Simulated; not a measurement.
Molecular dynamics of Cl₃H₅OSiSn

input.yaml

```yaml
crystal:
  periodic: [false, false, false]
  atoms:
    - { symbol: Sn, position_ang: [-0.146136, 0.120945, -0.272139] }
    - { symbol: H, position_ang: [-0.428485, 0.656367, 1.661305] }
    - { symbol: Cl, position_ang: [2.06093, -0.490882, 0.298229] }
    - { symbol: Cl, position_ang: [-0.353621, 2.303652, -1.112902] }
    - { symbol: Cl, position_ang: [-0.555592, -1.297743, -2.122911] }
    - { symbol: O, position_ang: [-1.964832, -0.467226, 0.678818] }
    - { symbol: Si, position_ang: [-3.465617, -1.213042, 0.363849] }
    - { symbol: H, position_ang: [-3.312064, -2.691157, 0.33611] }
    - { symbol: H, position_ang: [-4.36971, -0.810838, 1.474837] }
    - { symbol: H, position_ang: [-3.98856, -0.720018, -0.936999] }
    - { symbol: H, position_ang: [-1.300213, 0.177144, 1.526702] }
basis:
  gaussian: { orbitals: def2-SVP }
hamiltonian:
  xc: b3lyp
md:
  timestep: 0.5
  n_steps: 200
  ensemble: nve
  temperature: 100.0
  initial_velocities: maxwell_boltzmann
  seed: 6021
```

Run as:

```bash
$ dft run input.yaml --threads 4 --pin off --max-ram 5120MiB --backend cpu --events-out ev --progress --plain --runs-dir out
```

It starts at the highest image of a converged band. Of that band: Neighbouring images differ by up to 1.2 eV, so the band resolves the path poorly. A vibrational analysis at the climbing image gives one clearly imaginary mode, 1389i cm⁻¹: a first-order saddle point.

Output, in part (one step line in 7, the closing report, with atoms numbered from 0):

```
md step     0: t =     0.00 fs  T =   100.0 K  F+E_penalty+E_count = -53395.95318070 eV  E_kin = 0.116334 eV  conserved = -53395.83684670 eV  (27 SCF iters)
md step     7: t =     3.50 fs  T =    73.2 K  F+E_penalty+E_count = -53395.92163991 eV  E_kin = 0.085105 eV  conserved = -53395.83653540 eV  (24 SCF iters)
md step    14: t =     7.00 fs  T =   108.9 K  F+E_penalty+E_count = -53395.96346663 eV  E_kin = 0.126709 eV  conserved = -53395.83675717 eV  (29 SCF iters)
md step    21: t =    10.50 fs  T =   146.0 K  F+E_penalty+E_count = -53396.00621816 eV  E_kin = 0.169895 eV  conserved = -53395.83632322 eV  (29 SCF iters)
md step    28: t =    14.00 fs  T =   308.2 K  F+E_penalty+E_count = -53396.19556686 eV  E_kin = 0.358522 eV  conserved = -53395.83704535 eV  (29 SCF iters)
md step    35: t =    17.50 fs  T =   435.6 K  F+E_penalty+E_count = -53396.34421631 eV  E_kin = 0.506776 eV  conserved = -53395.83744010 eV  (29 SCF iters)
md step    42: t =    21.00 fs  T =   526.2 K  F+E_penalty+E_count = -53396.44975522 eV  E_kin = 0.612171 eV  conserved = -53395.83758395 eV  (29 SCF iters)
md step    49: t =    24.50 fs  T =   567.0 K  F+E_penalty+E_count = -53396.49645356 eV  E_kin = 0.659660 eV  conserved = -53395.83679338 eV  (29 SCF iters)
md step    56: t =    28.00 fs  T =   611.3 K  F+E_penalty+E_count = -53396.54784160 eV  E_kin = 0.711205 eV  conserved = -53395.83663691 eV  (30 SCF iters)
md step    63: t =    31.50 fs  T =   644.3 K  F+E_penalty+E_count = -53396.58590014 eV  E_kin = 0.749536 eV  conserved = -53395.83636455 eV  (26 SCF iters)
md step    70: t =    35.00 fs  T =   669.2 K  F+E_penalty+E_count = -53396.61462642 eV  E_kin = 0.778555 eV  conserved = -53395.83607104 eV  (25 SCF iters)
md step    77: t =    38.50 fs  T =   699.8 K  F+E_penalty+E_count = -53396.65051172 eV  E_kin = 0.814124 eV  conserved = -53395.83638816 eV  (26 SCF iters)
md step    84: t =    42.00 fs  T =   733.0 K  F+E_penalty+E_count = -53396.68938216 eV  E_kin = 0.852773 eV  conserved = -53395.83660924 eV  (26 SCF iters)
md step    91: t =    45.50 fs  T =   783.4 K  F+E_penalty+E_count = -53396.74827010 eV  E_kin = 0.911373 eV  conserved = -53395.83689732 eV  (29 SCF iters)
md step    98: t =    49.00 fs  T =   811.8 K  F+E_penalty+E_count = -53396.78183333 eV  E_kin = 0.944397 eV  conserved = -53395.83743590 eV  (29 SCF iters)
md step   105: t =    52.50 fs  T =   852.4 K  F+E_penalty+E_count = -53396.82911012 eV  E_kin = 0.991644 eV  conserved = -53395.83746581 eV  (28 SCF iters)
md step   112: t =    56.00 fs  T =   892.9 K  F+E_penalty+E_count = -53396.87624537 eV  E_kin = 1.038723 eV  conserved = -53395.83752268 eV  (29 SCF iters)
md step   119: t =    59.50 fs  T =   973.4 K  F+E_penalty+E_count = -53396.97021420 eV  E_kin = 1.132409 eV  conserved = -53395.83780545 eV  (29 SCF iters)
md step   126: t =    63.00 fs  T =   998.9 K  F+E_penalty+E_count = -53396.99921767 eV  E_kin = 1.162088 eV  conserved = -53395.83713016 eV  (28 SCF iters)
md step   133: t =    66.50 fs  T =  1014.3 K  F+E_penalty+E_count = -53397.01730075 eV  E_kin = 1.179985 eV  conserved = -53395.83731549 eV  (25 SCF iters)
md step   140: t =    70.00 fs  T =   959.5 K  F+E_penalty+E_count = -53396.95275257 eV  E_kin = 1.116230 eV  conserved = -53395.83652242 eV  (25 SCF iters)
md step   147: t =    73.50 fs  T =   919.6 K  F+E_penalty+E_count = -53396.90613649 eV  E_kin = 1.069769 eV  conserved = -53395.83636744 eV  (25 SCF iters)
md step   154: t =    77.00 fs  T =   865.4 K  F+E_penalty+E_count = -53396.84301258 eV  E_kin = 1.006804 eV  conserved = -53395.83620813 eV  (25 SCF iters)
md step   161: t =    80.50 fs  T =   851.4 K  F+E_penalty+E_count = -53396.82670132 eV  E_kin = 0.990520 eV  conserved = -53395.83618151 eV  (25 SCF iters)
md step   168: t =    84.00 fs  T =   837.0 K  F+E_penalty+E_count = -53396.81021506 eV  E_kin = 0.973771 eV  conserved = -53395.83644443 eV  (25 SCF iters)
md step   175: t =    87.50 fs  T =   832.7 K  F+E_penalty+E_count = -53396.80567840 eV  E_kin = 0.968721 eV  conserved = -53395.83695779 eV  (29 SCF iters)
md step   182: t =    91.00 fs  T =   813.4 K  F+E_penalty+E_count = -53396.78326341 eV  E_kin = 0.946287 eV  conserved = -53395.83697631 eV  (29 SCF iters)
md step   189: t =    94.50 fs  T =   810.2 K  F+E_penalty+E_count = -53396.78009785 eV  E_kin = 0.942542 eV  conserved = -53395.83755604 eV  (29 SCF iters)
md step   196: t =    98.00 fs  T =   833.2 K  F+E_penalty+E_count = -53396.80688548 eV  E_kin = 0.969280 eV  conserved = -53395.83760533 eV  (29 SCF iters)
md step   200: t =   100.00 fs  T =   807.6 K  F+E_penalty+E_count = -53396.77584437 eV  E_kin = 0.939529 eV  conserved = -53395.83631583 eV  (28 SCF iters)
Total energy: -53396.77623840 eV, -1962.2953331265 hartree
Atom 0 at    -0.326331     0.023970    -0.480430 Å, force     1.294631     0.319585     0.422925 eV/Å
Atom 1 at     1.775726     3.066488     5.890722 Å, force    -0.513933     1.015274     0.858469 eV/Å
Atom 2 at     1.722172    -0.430458     0.630388 Å, force    -0.359498    -0.084421    -0.250350 eV/Å
Atom 3 at    -0.207179     2.313941    -0.918501 Å, force    -0.140168     0.041038    -0.251585 eV/Å
Atom 4 at    -0.488915    -1.365386    -2.392533 Å, force    -0.082404     0.307181     0.366299 eV/Å
Atom 5 at    -1.718351    -0.165475     0.922321 Å, force     0.723279     0.462794    -0.266206 eV/Å
Atom 6 at    -2.929334    -1.179315     0.455150 Å, force    -1.849166    -0.679007    -0.048559 eV/Å
Atom 7 at    -2.378229    -2.531862     0.318510 Å, force     0.102211    -0.498280    -0.096989 eV/Å
Atom 8 at    -4.053390    -1.240022     1.460344 Å, force     0.329820     0.225972    -0.210066 eV/Å
Atom 9 at    -3.442603    -0.740989    -0.899611 Å, force    -0.018627    -0.094862     0.334615 eV/Å
Atom 10 at     1.485035     3.641335     6.377094 Å, force     0.513855    -1.015275    -0.858555 eV/Å
Dipole moment:    -0.250812    -0.131753    -0.130767 e Å
```

All steps were run. The conserved energy stayed within 0.088 meV per atom of its start (net change 0.048 meV per atom), so the integration is sound. The kinetic energy rose, since the run started high on the potential surface and went downhill. It ends in pieces (Cl3H3OSiSn + H2), so much of that is their flight and rotation, not heat. A run of 0.1 ps of so small a system gives no equilibrium averages. The orbitals stay closed-shell, which can raise the energy where a bond breaks towards radicals; this wasn't checked here.

Between its relaxed ends the band would form Sn1–O6, H2–H11 and break Sn1–H2, O6–H11. These pairs go: Sn1–O6 2.13 → 1.99 Å, H2–H11 1.00 → 0.81 Å, Sn1–H2 2.03 → 7.37 Å, O6–H11 1.26 → 7.38 Å. In the last frame they stand as after the step (other bonds may differ from the relaxed reactants and products). It ends as Cl3H3OSiSn + H2. Pairs count as bonded within 1.25 times the sum of covalent radii (0.12 Å more for H–H).

Last frame:

```xyz
11
Properties=species:S:1:pos:R:3
Sn -0.326 0.024 -0.480
H 1.776 3.067 5.891
Cl 1.722 -0.430 0.630
Cl -0.207 2.314 -0.918
Cl -0.489 -1.365 -2.393
O -1.718 -0.166 0.922
Si -2.929 -1.179 0.455
H -2.378 -2.532 0.319
H -4.053 -1.240 1.460
H -3.443 -0.741 -0.900
H 1.485 3.641 6.377
```

Time of the run: 13 min on 4 threads of Intel(R) Xeon(R) Platinum 8259CL CPU @ 2.50GHz (Skylake/Cascade Lake) (shared host), peak memory 0.47 GiB.
